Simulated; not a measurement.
`BN(C)[SiH2]Cl` + H₂ → `BN(C)[SiH3]` + HCl at 500 K and 1 bar (hydrogenolysis of the Si–Cl bond).

Program: an electronic-structure code. Geometries: PBE0-D4/def2-TZVP. ΔE: electronic, gas phase. CCSD(T)/CBS is the MP2 limit (def2-TZVPP, def2-QZVPP) plus CCSD(T) − MP2 in def2-TZVPP, frozen cores. This one scheme is used for every species. Each species was taken in one conformer, which may not be the lowest.

| species | CCSD(T)/CBS energy (Eh) | H − E (kJ/mol) | S (J/(mol·K)) |
| --- | --- | --- | --- |
| `BN(C)[SiH2]Cl` | -870.71740 | 274.4 | 422.7 |
| H₂ | -1.17544 | 41.0 | 145.5 |
| `BN(C)[SiH3]` | -411.47782 | 284.7 | 385.1 |
| HCl | -460.38127 | 32.5 | 201.9 |

H − E and S are ideal-gas, rigid-rotor, harmonic terms from PBE0-D4/def2-TZVP, for one conformer and one mirror image of each species. For small species the MP2-based limit differs from directly extrapolated CCSD(T) by up to some mEh (0.8 for H₂); such offsets cancel only in part. 1 Eh = 2625.50 kJ/mol, R = 8.31446 J/(mol·K).

Task: By hand: ΔE, ΔH, ΔS and ΔG.

Result: ΔE = (-411.47782) + (-460.38127) − (-870.71740) − (-1.17544) = 0.03375 Eh = 88.6 kJ/mol. Δ(H − E) = 284.7 + 32.5 − 274.4 − 41.0 = 1.8, so ΔH = 90.4 kJ/mol. ΔS = 385.1 + 201.9 − 422.7 − 145.5 = 18.8 J/(mol·K). ΔG = 90.4 − 500 × (18.8)/1000 = 81.0 kJ/mol.

Task: By hand: the equilibrium constant, and the temperature at which ΔG would vanish if ΔH and ΔS stayed fixed.

Result: log₁₀ K = −ΔG/(RT ln 10) = -8.5. ΔG = 0 at ΔH/ΔS = 4809 K, far beyond where these terms or the molecules hold.

ΔH outweighs TΔS. A doubt of 5 kJ/mol in ΔE shifts log₁₀ K by 0.5 here. Other conformers and mirror images would add mixing entropy, several J/(mol·K) or more a flexible species. Modes under 60 cm⁻¹, often nearly free rotors, make the harmonic entropy too high. These are equilibria of isolated gas molecules and say nothing of rates. Largest T1 diagnostic: 0.012 (customary marks: 0.02 for closed shells, 0.045 for open ones).

Wall-clock times of runs on species here (2 to 12 atoms): CCSD(T)/def2-QZVPP single point (2 runs), 0.15 to 0.95 s each on 2 threads; PBE0-D4/def2-TZVP relaxation (4 runs), 0.15 to 52 s each on 2 to 4 threads; MP2/def2-QZVPP single point (2 runs), 27 to 41 s each on 2 to 4 threads; PBE0-D4/def2-TZVP vibrational analysis (4 runs), 0.15 s to 3.8 min each on 2 to 4 threads. The processor was Intel Xeon Platinum 8259CL (where recorded). Some hosts were shared with other jobs. The program was a development build.
